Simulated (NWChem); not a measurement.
System meant: InH₂OCl₃; SMILES of its parts O.[Cl][In]([Cl])[Cl]

Here is an NWChem input.

```
start job
memory heap 200 mb stack 900 mb global 1100 mb
geometry units angstroms noautoz
  In    -0.003771     0.091468     0.011668
  Cl     2.102180    -0.924474     0.258174
  Cl    -0.206593     2.399702     0.251255
  Cl    -1.903101    -1.275819     0.238406
  O      0.044711    -0.359295    -2.244741
  H     -0.679760    -0.977606    -2.426523
  H      0.866823    -0.841721    -2.422335
end
basis spherical
  In library def2-svp
  Cl library def2-svp
  O library def2-svp
  H library def2-svp
end
ecp
  In library def2-ecp
end
dft
  odft
  mult 2
  xc pbe0
  iterations 150
  mulliken
end
task dft energy
```

End of the output:

```
 ==============================================================================
                                 internuclear angles
 ------------------------------------------------------------------------------
        center 1       |       center 2       |       center 3       |  degrees
 ------------------------------------------------------------------------------
    2 Cl               |   1 In               |   3 Cl               |   119.69
    2 Cl               |   1 In               |   4 Cl               |   117.53
    3 Cl               |   1 In               |   4 Cl               |   119.73
    6 H                |   5 O                |   7 H                |   106.37
 ------------------------------------------------------------------------------
                            number of included internuclear angles:          4
 ==============================================================================

 Summary of "ao basis" -> "" (spherical)
 ------------------------------------------------------------------------------
       Tag                 Description            Shells   Functions and Types
 ---------------- ------------------------------  ------  ---------------------
 In                         def2-svp                10       26   4s4p2d
 Cl                         def2-svp                 8       18   4s3p1d
 O                          def2-svp                 6       14   3s2p1d
 H                          def2-svp                 3        5   2s1p

                                 NWChem DFT Module
                                 -----------------

 Summary of "ao basis" -> "ao basis" (spherical)
 ------------------------------------------------------------------------------
       Tag                 Description            Shells   Functions and Types
 ---------------- ------------------------------  ------  ---------------------
 In                         def2-svp                10       26   4s4p2d
 Cl                         def2-svp                 8       18   4s3p1d
 O                          def2-svp                 6       14   3s2p1d
 H                          def2-svp                 3        5   2s1p

  number of electrons :                   82
  multiplicity        :                    2
 ------------------------------------------------------------------------
  no. of electrons and multiplicity not compatible                  82
 ------------------------------------------------------------------------
 ------------------------------------------------------------------------
  current input line :
    28: task dft energy
 ------------------------------------------------------------------------
 ------------------------------------------------------------------------
 There is an error in the input file
 ------------------------------------------------------------------------
 For more information see the NWChem manual at https://nwchemgit.github.io

0: no. of electrons and multiplicity not compatible:Received an Error in Communication
```

**Question.** Find the fault in this run and fix the input.

**Answer.** The program refused the input. Cause: the multiplicity doesn't fit the number of electrons (an even count wants an odd multiplicity, and the reverse). This input runs:
```
start job
memory heap 200 mb stack 900 mb global 1100 mb
geometry units angstroms noautoz
  In    -0.003771     0.091468     0.011668
  Cl     2.102180    -0.924474     0.258174
  Cl    -0.206593     2.399702     0.251255
  Cl    -1.903101    -1.275819     0.238406
  O      0.044711    -0.359295    -2.244741
  H     -0.679760    -0.977606    -2.426523
  H      0.866823    -0.841721    -2.422335
end
basis spherical
  * library def2-svp
end
ecp
  In library def2-ecp
end
dft
  xc pbe0
  iterations 150
  mulliken
end
task dft energy
```
It converges to -1646.31165 Ha (PBE0/def2-SVP with def2 effective core potentials on In).
